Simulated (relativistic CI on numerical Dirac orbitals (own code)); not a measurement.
# Hyperfine structure of Ac LXVII, mass number 227

Calculated at this level of theory: Dirac-Coulomb-Breit CI, separate exchange-only KLI orbitals for each configuration, model QED (radiative potential, 1s self-energy scaled to tabulated hydrogen-like ionisation energies), unscaled Slater integrals (own radial code, finite nucleus).

Configuration list (outside the closed core [Ne]): 3s²3p⁶3d⁵, 3s²3p⁵3d⁶, 3s²3p⁴3d⁷, 3s3p⁶3d⁶, 3p⁶3d⁷, 3s3p⁵3d⁷, 3s²3p⁶3d⁴4s, 3s²3p⁶3d⁴4p, 3s²3p⁴3d⁶4s, 3s²3p⁵3d⁵4s, 3s²3p⁶3d⁴4f, 3s²3p⁶3d³4s², 3s3p⁶3d⁵4s. Levels of other configurations are missing.

Nuclear spin I = 3/2, μ = 1.1 μN, Q = 1.74 b (tables of Stone and Pyykkö). The electronic factors are computed for point nuclear moments, without core polarisation or the Bohr-Weisskopf and QED corrections.

```csv
Level,E (cm⁻¹),A (GHz),B (GHz)
3s²3p⁶3d⁵ ²D3/2,1721623,139.9,-312
3s²3p⁶3d⁵ ⁴G11/2,2681030,80.28,2.13
3s²3p⁶3d⁵ ⁴D7/2,2684626,54.62,-3.92
3s²3p⁶3d⁵ ⁴G9/2,2703975,69.85,-14.7
```

Levels with J = 0, under 50 % of one LS term, or S terms without an open s electron are left out. Small factors come from cancelling terms and can be off by tens of per cent or more.

At this charge energies of transitions that change n are usually good to better than 1 %, and those within a shell (Δn = 0) to a few per cent.

Question: Give the hyperfine levels of 3s²3p⁶3d⁵ ²D3/2 relative to its centre of gravity.

Answer: With K = F(F + 1) − I(I + 1) − J(J + 1), E = AK/2 + B[¾K(K + 1) − I(I + 1)J(J + 1)]/[2I(2I − 1)J(2J − 1)]: F = 0: -915.2, F = 1: -462.9, F = 2: 129.3, F = 3: 236.8 GHz.

LS names give the leading component of a level, which can be under half, so a name can repeat, a term be missing and a line seem to break the LS rules.

Run time: the run behind this took 2 s on one thread (processor not recorded).
